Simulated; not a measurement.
Total energies of Cu(IH)(OH) (C3H5CuN2O) from the program at PBE-D4/def2-TZVP, gas phase (1 Eh = 27.2114 eV = 2625.5 kJ/mol). The reference geometry is relaxed at r2SCAN-D4/def2-SVP.

```json
{"state": "charge 0 singlet", "geometry": "reference", "energy (Eh)": "-1942.15309"}
{"state": "charge 1 doublet", "geometry": "reference", "energy (Eh)": "-1941.88395"}
{"state": "free Cu atom (doublet)", "geometry": "–", "energy (Eh)": "-1640.24447"}
{"state": "free C atom (triplet)", "geometry": "–", "energy (Eh)": "-37.79597"}
{"state": "free N atom (quartet)", "geometry": "–", "energy (Eh)": "-54.53214"}
{"state": "free H atom (doublet)", "geometry": "–", "energy (Eh)": "-0.49962"}
{"state": "free O atom (triplet)", "geometry": "–", "energy (Eh)": "-75.00967"}
```

Task: Work out the vertical ionisation energy to the doublet.

Result: E(charge 1 doublet) − E(charge 0 singlet) = -1941.88395 − (-1942.15309) = 0.26914 Eh = 7.32 eV. For comparison, −ε of the highest occupied level is 4.15 eV at this level, 3.17 eV less.

Task: What is the binding energy per atom against free atoms?

Result: Atoms: 1 × (-1640.24447) + 3 × (-37.79597) + 2 × (-54.53214) + 5 × (-0.49962) + 1 × (-75.00967) = -1940.20443 Eh. Binding: -1940.20443 − (-1942.15309) = 1.94866 Eh = 53.03 eV, or 4.42 eV for each of 12 atoms (no zero-point energy, no counterpoise term).

Of two timed runs behind this (PBE-D4/def2-TZVP single point; inputs of 12 atoms), the shorter took 3.2 s of wall time and the longer 5.5 s, on 4 threads of Intel Xeon Platinum 8223CL. Launch command: `dft run in.yaml --threads 4 --pin off --events-out ev --progress --plain --max-ram 8704MiB`. The hosts were shared, so the times are rough. The program was a development build.
